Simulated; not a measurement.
A set of 12 reactions (ligand exchange), with CCSD(T)/CBS values in kJ/mol:

```csv
reaction,ΔE
`[AlH2][SiH]([SiH3])O[SiH3]` + H–F → `F[SiH]([SiH3])O[SiH3]` + `[AlH3]`,-146.0
`[SiH3][GaH2]` + `[CH3][Al]([OH])[SeH]` → `[CH3][Al]([OH])[Se][GaH2]` + SiH₄,-141.9
`[CH3][SnH]([CH3])[OH]` + HBr → `[CH3][SnH]([OH])[Br]` + CH₄,-138.6
`C[SiH](O)N[SiH2]O` + `CO[SiH](O)O` → `CO[SiH](O)O[SiH2]O` + `C[SiH](N)O`,-53.7
`[AlH2][CH2][CH2][GeH3]` + `O[SiH3]` → `[SiH3][O][GeH3]` + `C[CH2][AlH2]`,-50.3
`O[Si]1(Cl)CN1` + `[OH][AlH2]` → `O[Si]1([O][AlH2])CN1` + HCl,-30.3
`C[SiH2]C(=S)S` + `CCO` → `CCO[SiH2]C` + `S=CS`,-84.0
`NC(O)O[SiH3]` + `N[SiH](Cl)Cl` → `[SiH3]N[SiH](Cl)Cl` + `NC(O)O`,27.7
`CC(C)(C)[O][Ga]([F])[Cl]` + HCl → `CC(C)(C)[O][Ga]([Cl])[Cl]` + H–F,-36.9
`[SiH3]B[CH2][SnH3]` + `NCF` → `FC[NH][SnH3]` + `CB[SiH3]`,31.5
`C[SiH2][S][Ti]([Cl])([Cl])[Cl]` + `[SH][GaH2]` → `C[SiH2][S][GaH2]` + `[SH][Ti]([Cl])([Cl])[Cl]`,18.5
`[CH3][V](=[NH])([OH])[F]` + H–F → `[CH3][V](=[NH])([F])[F]` + H₂O,-40.1
```

Calculated with an electronic-structure code (gas phase, PBE0-D4/def2-TZVP geometries, no zero-point term in ΔE). CCSD(T)/CBS is the MP2 limit (def2-TZVPP, def2-QZVPP) plus CCSD(T) − MP2 in def2-TZVPP, frozen cores. This one scheme is used for every species. DFT in def2-TZVPP. B3LYP here is the variant with VWN-RPA as its local correlation; programs differ in this. def2 core potentials past Kr. For Br, Ga, Ge, Se, Sn, Ti, V outer-core shells are correlated without core-valence functions, which leaves a few kJ/mol of doubt a bond. Scalar relativity is left out up to krypton. Each species was taken in one conformer, which may not be the lowest. Close contacts that the SMILES don't draw, and that count in the energies: Ga···O 2.10 Å in `[CH3][Al]([OH])[Se][GaH2]`.

Task: Give the mean, mean absolute and largest difference (level minus CCSD(T)/CBS, kJ/mol) for: PBE-D4, PBE0-D4, B3LYP-D4, ωB97X-V, PBE, r2SCAN, PBE0, CCSD/def2-TZVPP, CCSD(T)/def2-TZVPP, HF/def2-QZVPP, MP2/def2-QZVPP, SCS-MP2/def2-QZVPP, HF/CBS(def2), MP2/CBS(def2). (Best estimate.)

Result: The calculation gave: 
```csv
level,mean,mean absolute,largest
PBE-D4,6.0,8.1,22.1
PBE0-D4,2.7,5.2,16.3
B3LYP-D4,-1.4,4.8,10.7
ωB97X-V,-2.0,5.4,-11.4
PBE,5.4,8.8,22.4
r2SCAN,-0.9,5.0,-9.4
PBE0,2.1,5.7,12.3
CCSD/def2-TZVPP,-1.9,4.3,7.0
CCSD(T)/def2-TZVPP,0.0,2.4,7.2
HF/def2-QZVPP,-14.2,17.9,-38.3
MP2/def2-QZVPP,0.1,3.5,-10.9
SCS-MP2/def2-QZVPP,-2.5,3.9,-13.4
HF/CBS(def2),-14.3,18.1,-38.7
MP2/CBS(def2),0.2,4.4,-10.6
```

The largest T1 diagnostic in the set is 0.031, for `[CH3][V](=[NH])([OH])[F]` (customary mark 0.02).

CCSD(T)/CBS is a level of theory with its own doubt, and the functionals carry their triple-zeta basis error, so these figures describe this set and don't rank the functionals.

Wall-clock times of runs on species here (2 to 17 atoms): PBE-D4/def2-TZVPP single point (45 runs), 0.2 to 12 s each on 2 to 4 threads, plus one NVIDIA H100 GPU for 7 of the runs; CCSD(T)/def2-QZVPP single point (8 runs), 0.75 to 30 s each on 2 threads; MP2/def2-QZVPP single point (37 runs), 4.3 to 38 s each on 2 to 4 threads, plus one NVIDIA H100 GPU for 8 of the runs; PBE0-D4/def2-TZVP vibrational analysis (34 runs), 0.8 s to 3.9 min each on 2 to 4 threads, plus one NVIDIA H100 GPU for 3 of the runs. They ran on various AMD EPYC, Arm Neoverse and Intel Xeon processors (where recorded). Some hosts and some GPUs were shared, and the program was a development build.
